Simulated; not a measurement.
Problem. All-electron calculation, scalar-relativistic Kohn-Sham, exchange-only LDA, spin-polarised, spherical densities, finite nucleus; open shells are filled with parallel spins first (spin-orbit coupling, left out, can overturn this in heavy ions); Fermi nuclear charge, rms radius of each element as measured or else 0.836 A^(1/3) + 0.57 fm. Program: a radial shooting solver on a logarithmic mesh with Libxc functionals. Response by self-consistent Sternheimer equations with the Hartree and adiabatic exchange-only LDA kernel, the relativistic mass of each level held fixed and spin-orbit coupling left out. For heavy and open-shell atoms this level of theory can miss by tens of per cent. Rank Ne, F, Zn, He, O2+, At2+, Ru+ (NIST ground configurations) by static dipole polarisability, largest first.

Solution. Zn 39.14, Ru+ 17.98, At2+ 16.42, F 4.563, Ne 3.267, O2+ 1.795, He 1.765 bohr^3.

Run times: 7 timed runs behind this took 0.08 to 1.9 s of wall time each (median 0.27 s), on one thread (processor not recorded).
